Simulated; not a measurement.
GaMe2(iBu) (C6H15Ga). The state is a singlet with charge 0. Geometry PBE-D4/def2-SVP; atoms count from 1.

```
atom    x (Å)    y (Å)    z (Å)
  C1   0.3378   2.6474   0.8263
  C2   1.5236  -0.1984   2.2823
  C3   0.8195  -0.1931  -1.1265
  C4  -0.5095  -0.9334  -1.3863
  C5  -1.7032   0.0312  -1.3914
  C6  -0.7318  -2.0724  -0.3821
 Ga7   0.8906   0.7437   0.6474
  H8   1.1798   3.2615   1.2103
  H9  -0.4820   2.7354   1.5710
 H10  -0.0103   3.0875  -0.1289
 H11   0.6847  -0.2898   3.0055
 H12   2.3187   0.3842   2.7931
 H13   1.9081  -1.2157   2.0718
 H14   1.6663  -0.9123  -1.1771
 H15   0.9905   0.5628  -1.9240
 H16  -0.4581  -1.3964  -2.4007
 H17  -1.8489   0.4957  -0.3894
 H18  -2.6492  -0.4871  -1.6520
 H19  -1.5565   0.8588  -2.1156
 H20  -0.8359  -1.6803   0.6547
 H21   0.1197  -2.7835  -0.3776
 H22  -1.6540  -2.6458  -0.6109
```

Q: Estimate the Mulliken populations from the PBE0/def2-TZVP orbitals of the program.

A: 
| atom | charge (e) |
| --- | --- |
| C1 | -0.55 |
| C2 | -0.56 |
| C3 | -0.35 |
| C4 | -0.04 |
| C5 | -0.36 |
| C6 | -0.36 |
| Ga7 | 0.35 |
| H8 | 0.14 |
| H9 | 0.14 |
| H10 | 0.14 |
| H11 | 0.14 |
| H12 | 0.14 |
| H13 | 0.14 |
| H14 | 0.13 |
| H15 | 0.13 |
| H16 | 0.07 |
| H17 | 0.11 |
| H18 | 0.12 |
| H19 | 0.13 |
| H20 | 0.11 |
| H21 | 0.12 |
| H22 | 0.12 |
Mulliken values depend strongly on the basis.

Q: And the Mayer bond orders between heavy atoms (over 0.3)?

A: C1–Ga7 0.96 (1.99 Å); C2–Ga7 0.95 (1.99 Å); C3–C4 1.01 (1.54 Å); C3–Ga7 0.95 (2.01 Å); C4–C5 1.01 (1.53 Å); C4–C6 1.01 (1.53 Å).
